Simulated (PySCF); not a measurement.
Several orderings of computed values.

All species are isolated and taken at one optimised geometry, non-relativistic unless stated. Electronic properties by PySCF.

Dipoles, sizes and rotational constants follow the conformer. The torsions of the flexible species, by atom-mapped SMILES:
- `[N:1]#[C:2][C:3]#[C:4]/[CH:5]=[CH:6]\[C:7](=[O:8])[OH:9]`: C5–C6–C7–O8 0°, H–O9–C7–C6 180°
- `[CH3:1][C:2](=[S:3])[c:4]1[cH:5][cH+:6]1`: C1–C2–C4–C5 -83°
- `[CH3:1][c:2]1[cH:3][nH:4][c:5]([CH:6]2[CH2:7][CH2:8]2)[p:9]1`: N4–C5–C6–C7 145°
- `[CH3:1][O:2][SiH2:3][Si@H:4]([NH2:5])[S:6][CH3:7]`: C1–O2–Si3–Si4 -179°, O2–Si3–Si4–N5 -81°, Si3–Si4–S6–C7 49°, H–N5–Si4–Si3 -162°, H–N5–Si4–Si3 57°
- `[CH3:1][N:2]([CH3:3])[c:4]1[cH:5][cH:6][cH:7][cH:8][p:9]1`: C1–N2–C4–C5 180°
- `[NH2:1][Si@@H:2]([SiH3:3])[CH:4]1[CH2:5][CH2:6]1`: N1–Si2–C4–C5 -41°, H–N1–Si2–Si3 49°, H–N1–Si2–Si3 -172°
- `[CH3:1][N:2]([CH3:3])[c:4]1[cH:5][cH:6][p:7][cH:8][cH:9]1`: C1–N2–C4–C5 -169°
- `[C-:1]#[C:2][CH2:3][C:4]([CH3:5])=[S:6]`: C2–C3–C4–C5 78°
- `[CH3:1][CH:2]([CH3:3])[c:4]1[cH:5][n:6][cH:7][p:8][cH:9]1`: C1–C2–C4–C5 -67°
- `[SiH3:1][O:2][SiH2:3][SiH2:4][c:5]1[cH:6][cH:7][cH:8][s:9]1`: Si1–O2–Si3–Si4 -6°, O2–Si3–Si4–C5 22°, Si3–Si4–C5–C6 -99°
- `[CH3:1][CH2:2][n:3]1[cH:4][c:5]([O:6][CH3:7])[cH:8][n:9]1`: C1–C2–N3–C4 -80°, C4–C5–O6–C7 179°
- `[CH3:1][c:2]1[cH:3][p:4][cH:5][n:6]1[CH:7]1[CH2:8][CH2:9]1`: C5–N6–C7–C8 37°

The conformers of `C=CN1C[C@@H](OC)C=N1` aren't listed.

Problem. Rank by HOMO energy, highest first (PBE0/pcSseg-1 at GFN2-xTB geometries).
A. `CC(=S)c1c[cH+]1`
B. `C1(CC1)c1pc(c[nH]1)C`
C. `C(=C/C(=O)O)/C#CC#N`
D. `CN(C)c1ccccp1`
E. `CO[SiH2][Si@H](N)SC`

Solution. D (-5.63 eV), B (-5.77 eV), E (-6.57 eV), C (-8.12 eV), A (-12.42 eV).

Problem. Give the two extremes of that set in hartree.

Solution. `CC(=S)c1c[cH+]1`: -0.456 Eh; `CN(C)c1ccccp1`: -0.207 Eh.

Problem. Rank by HOMO–LUMO gap, highest first (PBE0/pcSseg-1 at GFN2-xTB geometries).
A. `C=CN1C[C@@H](OC)C=N1`
B. `CN(C)c1ccpcc1`
C. `N[Si@@H]([SiH3])C1CC1`
D. `Cc1c[nH]c(C2CC2)p1`

Solution. C (7.34 eV), D (5.82 eV), A (5.43 eV), B (4.86 eV).

Problem. Give the two extremes of that set in kcal/mol.

Solution. `CN(C)c1ccpcc1`: 112 kcal/mol; `N[Si@@H]([SiH3])C1CC1`: 169 kcal/mol.

Problem. Rank by smallest rotational constant, lowest first (GFN2-xTB).
A. `[SiH3]O[SiH2][SiH2]c1cccs1`
B. `CN(C)c1ccpcc1`
C. `N#CC#C/C=C\C(=O)O`
D. `N[Si@@H]([SiH3])C1CC1`
E. `CC(C)C1=CN=CP=C1`
F. `CC(=S)c1c[cH+]1`
G. `[C-]#CCC(C)=S`

Solution. A (0.515 GHz), C (0.658 GHz), B (0.713 GHz), E (0.800 GHz), D (1.175 GHz), G (1.712 GHz), F (1.849 GHz).

Problem. By how much do the two ends of that ranking differ?

Solution. By 1.334 GHz, between `CC(=S)c1c[cH+]1` and `[SiH3]O[SiH2][SiH2]c1cccs1`.

Problem. Rank by dipole moment, highest first (PBE0/pcSseg-1 at GFN2-xTB geometries).
A. `N[Si@@H]([SiH3])C1CC1`
B. `CC(C)c1cncpc1`
C. `C1CC1n1cpcc1C`
D. `CCn1cc(OC)cn1`
E. `CN(C)C1=CC=CC=P1`
F. `Cc1c[nH]c(C2CC2)p1`

Solution. C (4.29 D), F (3.31 D), E (2.73 D), B (2.52 D), A (1.34 D), D (0.99 D).

Problem. Give the two extremes of that set in atomic units.

Solution. `CCn1cc(OC)cn1`: 0.39 au; `Cc1cpcn1C1CC1`: 1.69 au.

Timing: 13 timed runs behind this (PBE0/pcSseg-1 NMR shielding; inputs of 11 to 19 atoms) took 18 s to 3.6 min of wall time each (median 51 s), on one thread of various AMD EPYC, Arm Neoverse and Intel Xeon processors (where recorded). Some hosts were shared with other jobs, which can slow a run.
